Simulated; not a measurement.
Task: Isoelectronic series with 41 electrons, each ion in its NIST ground configuration. Calculated with a radial shooting solver on a logarithmic mesh with Libxc functionals: scalar-relativistic Kohn-Sham, PBE, spin-polarised, spherical densities, point nucleus; open shells are filled with parallel spins first (spin-orbit coupling, left out, can overturn this in heavy ions). Total energies (hartree) and mean radii <r> (bohr) (* marks an orbital that is empty in some or all of the ions):

ion,configuration,E (hartree),4d up,5s up*,4p down
Nb,[Kr] 4d4 5s1,-3819.72582,2.177,3.610,1.297
In8+,[Kr] 4d5,-5862.66906,0.9851,1.719,0.8731
La16+,[Kr] 4d5,-8400.0108,0.6884,1.190,0.6552
Tb24+,[Kr] 4d5,-11454.7231,0.5357,0.9183,0.5250
Ta32+,[Kr] 4d5,-15058.8701,0.4399,0.7473,0.4376
Tl40+,[Kr] 4d5,-19255.2576,0.3736,0.6278,0.3744
Bk56+,[Kr] 4d5,-29679.4063,0.2868,0.4684,0.2886
Db64+,[Kr] 4d5,-36107.8666,0.2567,0.4112,0.2579

Estimate the row of Ac48+ ([Kr] 4d5).

Result: E (hartree) -24101.7768; 4d up 0.3246; 5s up* 0.5385; 4p down 0.3264.

Cost: 9 timed runs behind this took 0.19 to 0.21 s of wall time each (median 0.2 s), on one thread (processor not recorded).
